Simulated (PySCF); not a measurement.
Isomers C8H12P2:

A. `InChI=1S/C8H12P2/c1-8(2,3)7-4-9-6-10-5-7/h4-6H,1-3H3`
B. `C(C1=PC(C)=PC=C1)(C)C`
C. SMILES C#CP1CCP(C=C)CC1
D. `CC(c1c(C)pccp1)C`

Spectrum 1. 1H NMR (300 MHz, computed): δ 9.34 (m, 1H), 8.24 (m, 1H), 3.41 (m, 1H), 3.36 (m, 3H), 1.41 (d, 6H). 13C{1H} NMR (computed): δ 221.7 (C), 191.6 (C), 163.6 (CH), 133.5 (CH), 43.1 (CH), 31.0 (CH3), 27.8 (CH3).

Spectrum 2. 1H NMR (300 MHz, computed): δ 10.79 (m, 1H), 9.43 (m, 2H), 1.46 (s, 9H). 13C{1H} NMR (computed): δ 192.0 (CH), 159.1 (C), 158.4 (CH), 40.5 (C), 33.3 (CH3).

Spectrum 3. 1H NMR (300 MHz, computed): δ 9.71 (m, 1H), 9.48 (m, 1H), 3.57 (m, 1H), 3.08 (m, 3H), 1.64 (d, 6H). 13C{1H} NMR (computed): δ 195.0 (C), 174.2 (C), 166.0 (CH), 166.0 (CH), 37.6 (CH), 30.9 (CH3), 28.3 (CH3).

Spectrum 4. 1H NMR (300 MHz, computed): δ 6.51 (m, 1H), 5.88 (m, 1H), 5.35 (m, 1H), 2.31 (m, 4H), 2.29 (m, 1H), 2.00 (m, 4H). 13C{1H} NMR (computed): δ 151.7 (CH), 125.7 (CH2), 100.0 (CH), 92.1 (C), 26.6 (CH2), 23.8 (CH2).

- shieldings: GIAO PBE0/pcSseg-1
- coordinates at the GFN2-xTB level
- run in PySCF 2.14.0 with density-fitted response routines
- one conformer, non-relativistic Hamiltonian, in vacuum, averaged over atoms made equivalent by symmetry, fast rotation or ring inversion

References, each an isolated molecule treated in the same way: 1H (σ = 31.72 ppm), 13C (σ = 186.93 ppm) vs TMS. Splittings of carbon signals by F and P are missing where no couplings were computed. Where no couplings were computed, multiplicities follow the n + 1 count of equivalent neighbours, and m marks all less simple cases (inequivalent or close neighbours, rings, F or P nearby). Shifts are as computed. Against solution values, carbons near 30 ppm lie about +3 ppm off and those near 130 ppm about +5 ppm. Of 1211 compounds with measured shifts, 218 miss one by over three times the rms of a fit or turn the order of signals round; such compounds aren't used in these exercises.

Question: Which spectrum belongs to which compound?

Answer: 1–B, 2–A, 3–D, 4–C.

- Spectrum 1 (B): 7 13C signals; δC 133.5 is an aromatic CH; δC 43.1 is an sp3 CH on an aromatic ring.
- Spectrum 2 (A): 5 13C signals; δC 40.5 is a quaternary sp3 carbon on an aromatic ring; δC 33.3 is a methyl carbon.
- Spectrum 3 (D): 7 13C signals; δC 37.6 is an sp3 CH on an aromatic ring; δC 30.9 is a methyl carbon.
- Spectrum 4 (C): 6 13C signals; δC 151.7 is an alkene CH; δC 125.7 is a terminal =CH2 carbon.

Timing: 4 timed runs behind this (PBE0/pcSseg-1 NMR shielding; inputs of 22 atoms) took 1.8 to 2.7 min of wall time each, on one thread of Arm Neoverse N1 (where recorded). Some hosts were shared with other jobs, which can slow a run.
